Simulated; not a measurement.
Nb(NMe)Cl3 (CH3Cl3NNb), relaxed as a singlet with RKS PBE-D4/def2-SVP, starting from the GFN2-xTB geometry. Force threshold 0.02 eV/Å.

In the def2 sets Nb takes a core potential; there is no spin–orbit coupling. The restricted singlet is unstable towards broken spin symmetry in Hartree–Fock (as tested in another run); at PBE-D4/def2-SVP this wasn't settled.

Start:

| atom | x (Å) | y (Å) | z (Å) |
| --- | --- | --- | --- |
| Nb1 | 0.373 | 0.521 | 1.309 |
| N2 | -0.078 | -0.110 | -0.275 |
| C3 | -0.438 | -0.612 | -1.539 |
| H4 | -0.892 | -1.604 | -1.434 |
| H5 | -1.160 | 0.058 | -2.018 |
| H6 | 0.448 | -0.694 | -2.178 |
| Cl7 | 2.039 | -0.648 | 2.213 |
| Cl8 | -1.335 | 0.449 | 2.735 |
| Cl9 | 1.044 | 2.641 | 1.187 |

**Question.** Estimate the energy that the relaxation releases and the steps that it takes.

**Answer.** 29.2 kJ/mol, in 24 steps; 35 s on 4 threads of Arm Neoverse V1 on a shared host. The force fell under the threshold at step 5, but the optimiser went on and released 0.009 eV more. No frequencies were taken in this run, so the end may be a saddle point.

**Question.** Does the start keep its bonding and symmetry?

**Answer.** By distances, no bond broke or formed. The bond that changes most is Nb1–Cl7, from 2.23 to 2.31 Å (atoms count from 1). Point group C3 at the start, C3 at the end, both within 0.05 Å.

**Question.** Predict the relaxed structure.

**Answer.** 
Cartesian coordinates in Å:
```
Nb 0.3904 0.5443 1.3680
N -0.0563 -0.0793 -0.1991
C -0.4201 -0.5868 -1.4750
H -1.3699 -1.1627 -1.4145
H -0.5634 0.2417 -2.2033
H 0.3699 -1.2627 -1.8707
Cl 2.3042 -0.5987 1.9769
Cl -1.4032 0.0977 2.7540
Cl 0.7483 2.8065 1.0638
```
Bond lengths: 3 × Cl–Nb 2.31 Å; 1 × N–Nb 1.74 Å; 1 × C–N 1.42 Å; 3 × C–H 1.11 Å.
